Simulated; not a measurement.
Ligand exchange: C4H9Br + GaH2I → C4H9I + GaH2Br

Species: C4H9Br (2-bromo-2-methylpropane) `CC(C)(C)Br`, singlet; GaH2I `[GaH2][I]`, singlet; C4H9I `CC(C)(C)I`, singlet; GaH2Br `[GaH2][Br]`, singlet. The partners trade Br for I: C–Br and Ga–I bonds give way to C–I and Ga–Br.

Shapes, held fixed at every level: PBE0-D4/def2-TZVP. Programs: an electronic-structure code. The zero-point and thermal change to 298 K, harmonic and unscaled (PBE0-D4/def2-TZVP), is -0.4 kJ/mol.

```csv
level,kind,ΔH(298 K) (kJ/mol),less CCSD(T)/def2-TZVPP
HF/def2-SVP,Hartree–Fock,+5.0,+8.9
PBE-D4/def2-TZVPP,GGA,-1.5,+2.4
B3LYP-D4/def2-TZVPP,global hybrid,-2.7,+1.2
wB97X-V/def2-TZVPP,range-separated hybrid,-0.4,+3.5
CCSD/def2-SVP,coupled cluster or CI,0.0,+3.9
CCSD/def2-TZVPP,coupled cluster or CI,-2.4,+1.5
CCSD(T)/def2-TZVPP,coupled cluster or CI,-3.9,0.0
```

The highest level, CCSD(T)/def2-TZVPP, gives ΔH(298 K) = -3.9 kJ/mol; the levels span -3.9 to +5.0. That is about zero within the method's error. They disagree on the sign: 1 of 7 are positive. The column of differences is taken from that level and isn't an error. No measured value is set beside it here. For atoms past krypton def2 sets carry core potentials with scalar relativity. Relativity is left out for Br, Ga. Outer-core shells of Br, Ga, I are correlated, in sets that cover them unevenly.

Timing: 24 timed runs behind this (inputs of 4 to 14 atoms) took 1.1 s to 3.6 min of wall time each (median 4.5 s), on 2 threads of AMD EPYC 7R13 (where recorded), plus one NVIDIA H100 GPU for 12 of the runs. Some hosts and some GPUs were shared, so the times are rough. The program was a development build.
